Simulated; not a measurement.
Relaxed structures of C$_{2}$H$_{5}$BO, closed shell (PBE0-D4/def2-TZVP; forces vanish, vibrations not checked; lower isomers may exist, and structures with a doubtful reference or unclear bonds are left out; Å). Basis: def2-TZVPP; cores frozen in the correlated methods.

Rank them by CCSD(T) energy, lowest first, and give each one's height above the lowest. Links in brackets join atoms within 1.22 times the sum of their covalent radii (1.1 for two metals). (An estimate is asked for; the value comes from the calculation.)
A.
C₂H₅BO ([CH3][BH][C][OH])
```
9
angstrom
C -0.9885 0.6389 -0.8646
C 0.9860 -0.3600 0.7260
B -0.0517 -0.4341 -0.1897
O 2.0385 -0.4335 1.4277
H -0.9186 0.5683 -1.9534
H -2.0344 0.4572 -0.6029
H -0.7402 1.6614 -0.5773
H -0.1455 -1.6329 -0.3605
H 1.8410 -0.5222 2.3776
```
B.
C₂H₅BO ([CH3][CH2][B][O])
```
9
angstrom
C -0.8819 0.5181 -0.8188
C 0.0759 -0.6428 -0.5372
B 0.8908 -0.4655 0.7509
O 1.5239 -0.3138 1.7643
H -1.4344 0.3414 -1.7431
H -1.6067 0.6396 -0.0122
H -0.3430 1.4610 -0.9246
H -0.4746 -1.5862 -0.4602
H 0.7799 -0.7708 -1.3660
```
C.
C₂H₅BO ([CH3][CH][B][OH])
```
9
angstrom
C -0.9307 0.5678 -0.8149
C -0.0844 -0.5288 -0.2308
B 0.9749 -0.4088 0.6551
O 2.0200 -0.3136 1.4543
H -0.8705 0.5809 -1.9081
H -1.9870 0.4462 -0.5528
H -0.6219 1.5544 -0.4638
H -0.3259 -1.5462 -0.5350
H 1.8256 -0.3518 2.3961
```
D.
C₂H₅BO ([BH][O][CH][CH3])
```
9
angstrom
C -0.8455 0.5513 -0.7024
C -0.3877 -0.6733 -0.0233
B 1.8928 -0.2646 1.0592
O 0.7409 -0.6139 0.6232
H -0.0592 0.9435 -1.3720
H -1.7311 0.3392 -1.3019
H -1.0965 1.3596 -0.0054
H -0.7124 -1.6720 -0.2765
H 2.1608 0.0227 2.1828
```
E.
C₂H₅BO ([CH2][CH][BH][OH])
```
9
angstrom
C -0.3186 0.5343 -0.9112
C -0.2387 -0.5491 -0.1374
B 0.7439 -0.6522 1.0594
O 1.5549 0.4036 1.3296
H -1.0067 0.6058 -1.7487
H 0.8075 -1.6356 1.7511
H 0.3131 1.3985 -0.7272
H -0.8928 -1.3891 -0.3623
H 2.1274 0.2532 2.0838
```

By the calculation: B (0.000 eV), E (0.965 eV), C (2.006 eV), A (4.265 eV), D (4.699 eV). Heights count from the lowest.

No T1 diagnostic of these runs exceeds 0.021. The restricted Hartree–Fock reference is unstable towards an unrestricted one at one or more of these structures. The program raised a doubt about the electronic state. A large double-excitation amplitude points to some diradical character; no triplet was computed.

For scale, one of the runs: CCSD(T)/def2-TZVPP, 194 basis functions, launched by `dft run in.yaml --threads 2 --pin off --events-out ev --progress --plain --max-ram 4352MiB`. Time: 46 s of wall clock on 2 CPU threads of an Intel Xeon Platinum 8223CL; the host was shared. Peak host memory: 2.4 GiB.
